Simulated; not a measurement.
Results of a calculation; reference values are marked as such.
Po, configuration [Hg] 6p4 (the NIST ground configuration). Code: a radial shooting solver on a logarithmic mesh with Libxc functionals. Model: Dirac Kohn-Sham, BLYP, spin-unpolarised, spherical densities, finite nucleus; open shells fill j = l - 1/2 first; Fermi nuclear charge, rms radius 5.5628 fm.

Normalised radial functions P(r) = r R(r) (large component), r in bohr:

r           5d3/2    6p1/2
0.001105   0.0000   0.0048
0.001757   0.0001   0.0077
0.002794   0.0003   0.0127
0.004444   0.0010   0.0214
0.007068   0.0032   0.0363
0.01124    0.0098   0.0598
0.01788    0.0290   0.0897
0.02843    0.0795   0.1081
0.04522    0.1870   0.0710
0.07192    0.3347  -0.0530
0.1144     0.3439  -0.1511
0.1819    -0.0540   0.0097
0.2893    -0.5360   0.2161
0.4601    -0.1429  -0.0790
0.7318     0.8229  -0.3258
1.164      0.9903   0.1809
1.851      0.4521   0.6799
2.921      0.0900   0.5701
4.645      0.0058   0.2205
7.387      0.0001   0.0356

5d3/2: eigenvalue -34.358 eV, 2 radial nodes at r = 0.174, 0.493 bohr, <r> = 1.15 bohr, 90 % of the charge inside 1.73 bohr. 6p1/2: eigenvalue -6.991 eV, 4 radial nodes at r = 0.0607, 0.179, 0.425, 1.03 bohr, <r> = 2.57 bohr, 90 % of the charge inside 3.87 bohr.

The run behind this took 0.14 s on one thread (processor not recorded).
